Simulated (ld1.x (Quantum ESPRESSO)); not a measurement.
# Scattering properties, TM potential for Cs (Z = 55)

- Element: Cs
- Generator: ld1.x (Quantum ESPRESSO) 7.5
- Type: norm-conserving Troullier–Martins (Kleinman–Bylander form)
- Functional: LDA (PZ)
- Relativity: scalar-relativistic
- Frozen core: [Xe]
- Valence charge: 1
- Reference configuration: 5d0 6s1 6p0
- Partial waves: 6p (bound, empty): rc 3.50 bohr; 5d (bound, empty): rc 4.20 bohr; 6s (bound): rc 4.20 bohr
- Local potential: the s channel
- Core correction: Bessel-smoothed model core inside 3.55 bohr

The phase is arctan(r·u′/u) with u = r·R(r), unwrapped; energies in Ry, scanned from -2 to 5 Ry. A pole is an energy at which the radial function vanishes at the test radius. The pseudo phase is shifted by a multiple of π to meet the all-electron one at the reference energy, and phase errors are pseudo minus all-electron; the curves can meet again beyond the range given. Levels narrower than the energy grid can be missing from the lists of poles.

| channel | radius (bohr) | reference energy (Ry) | poles, all-electron | poles, pseudo | unbroken range about the reference energy with phases within 0.05 rad | phase error 1 Ry above the reference energy (rad) |
| --- | --- | --- | --- | --- | --- | --- |
| s | 4.53 | -0.16 | -1.96, 0.69, 3.82 | 0.60, 2.29, 4.68 | -1.9 to 0.9 | -0.046 |
| p | 4.53 | -0.06 | -0.97, 1.27, 4.57 | -0.99, 1.06, 3.60 | -0.9 to 0.2 | -0.048 |
| d | 4.53 | -0.04 | 0.30, 2.44 | 0.32, 3.22 | below 0.6 | +0.213 |

Note: ghost state, extra bound levels that the all-electron valence spectrum of the same l lacks: p at -13.8 eV. A true bound ghost makes a file unfit for plane-wave use.

Phases in the s channel:

```json
{"E (Ry)": "-2.00", "all-electron": "1.308", "pseudo": "-1.744"}
{"E (Ry)": "-1.76", "all-electron": "-1.749", "pseudo": "-1.758"}
{"E (Ry)": "-1.52", "all-electron": "-1.771", "pseudo": "-1.777"}
{"E (Ry)": "-1.28", "all-electron": "-1.797", "pseudo": "-1.802"}
{"E (Ry)": "-1.04", "all-electron": "-1.834", "pseudo": "-1.838"}
{"E (Ry)": "-0.80", "all-electron": "-1.893", "pseudo": "-1.897"}
{"E (Ry)": "-0.56", "all-electron": "-2.008", "pseudo": "-2.013"}
{"E (Ry)": "-0.32", "all-electron": "-2.333", "pseudo": "-2.336"}
{"E (Ry)": "-0.08", "all-electron": "-3.592", "pseudo": "-3.595"}
{"E (Ry)": "0.16", "all-electron": "-4.394", "pseudo": "-4.406"}
{"E (Ry)": "0.40", "all-electron": "-4.603", "pseudo": "-4.621"}
{"E (Ry)": "0.64", "all-electron": "-4.699", "pseudo": "-4.728"}
{"E (Ry)": "0.88", "all-electron": "-4.763", "pseudo": "-4.816"}
{"E (Ry)": "1.12", "all-electron": "-4.821", "pseudo": "-4.941"}
{"E (Ry)": "1.36", "all-electron": "-4.889", "pseudo": "-5.377"}
{"E (Ry)": "1.60", "all-electron": "-4.997", "pseudo": "-7.318"}
{"E (Ry)": "1.84", "all-electron": "-5.253", "pseudo": "-7.690"}
{"E (Ry)": "2.08", "all-electron": "-6.285", "pseudo": "-7.797"}
{"E (Ry)": "2.32", "all-electron": "-7.343", "pseudo": "-7.860"}
{"E (Ry)": "2.56", "all-electron": "-7.602", "pseudo": "-7.914"}
{"E (Ry)": "2.80", "all-electron": "-7.704", "pseudo": "-7.981"}
{"E (Ry)": "3.04", "all-electron": "-7.760", "pseudo": "-8.111"}
{"E (Ry)": "3.28", "all-electron": "-7.797", "pseudo": "-8.702"}
{"E (Ry)": "3.52", "all-electron": "-7.825", "pseudo": "-10.513"}
{"E (Ry)": "3.76", "all-electron": "-7.848", "pseudo": "-10.804"}
{"E (Ry)": "4.00", "all-electron": "-7.869", "pseudo": "-10.894"}
{"E (Ry)": "4.24", "all-electron": "-7.890", "pseudo": "-10.941"}
{"E (Ry)": "4.48", "all-electron": "-7.911", "pseudo": "-10.973"}
{"E (Ry)": "4.72", "all-electron": "-7.937", "pseudo": "-11.000"}
{"E (Ry)": "4.96", "all-electron": "-7.970", "pseudo": "-11.025"}
```

Time and hardware: the calculation behind this took 1.9 s (wall time) on one thread (processor not recorded).
